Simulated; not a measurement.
Starting geometry of a relaxation: Cl2H4OSi2 (intended: SMILES Cl[SiH2]O[SiH2]Cl), torsions set: Cl1-Si2-O3-Si4 = -60 deg, Si2-O3-Si4-Cl5 = 60 deg.

```xyz
9

Cl     1.9337    -0.0875     1.2916
Si    -0.0429     0.6007     1.2585
O     -1.0167    -0.5235     0.3920
Si    -0.3626    -0.6098    -1.1989
Cl     1.6294    -1.2589    -1.1265
H     -0.5200     0.7296     2.6450
H     -0.0740     1.9149     0.5967
H     -1.1551    -1.5000    -2.0646
H     -0.3919     0.7343    -1.7938
```
Charge 0, spin multiplicity 1.

Q: Describe the outcome of relaxing it with PBE0/def2-TZVP, restricted.

A: After 12 energy evaluations the energy has fallen by 1.23 eV and the intended bonds are there. The end point (Cs): very flat minimum (lowest mode 4i cm⁻¹; its symmetry is not resolved). The set torsions now read -70, 71°.

Final geometry:
Bonds (Å): Cl1–Si2 2.045, Si2–O3 1.626, Si2–H6 1.475, Si2–H7 1.479, O3–Si4 1.626, Si4–Cl5 2.045, Si4–H8 1.475, Si4–H9 1.479; angles (°): Cl1–Si2–O3 110.6, Cl1–Si2–H6 108.1, Cl1–Si2–H7 107.6, O3–Si2–H6 108.1, O3–Si2–H7 109.9, H6–Si2–H7 112.4, Si2–O3–Si4 151.2, O3–Si4–Cl5 110.6, O3–Si4–H8 108.1, O3–Si4–H9 110.0, Cl5–Si4–H8 108.1, Cl5–Si4–H9 107.6, H8–Si4–H9 112.5.

Another start of this set ends 0.026 eV lower at this level (same bonds; that end against this one: another conformation, Cl–Si–O–Si torsions 50° against 70/71°; C2). Bonds are judged by distance (1.2 times the sum of covalent radii, 1.32 for bridging hydrogen, 1.5 where pieces are held stiffly; atoms across a flat four-ring of two O, N, S or halogen bridges, and doubly bridged s-block atoms, are not joined).
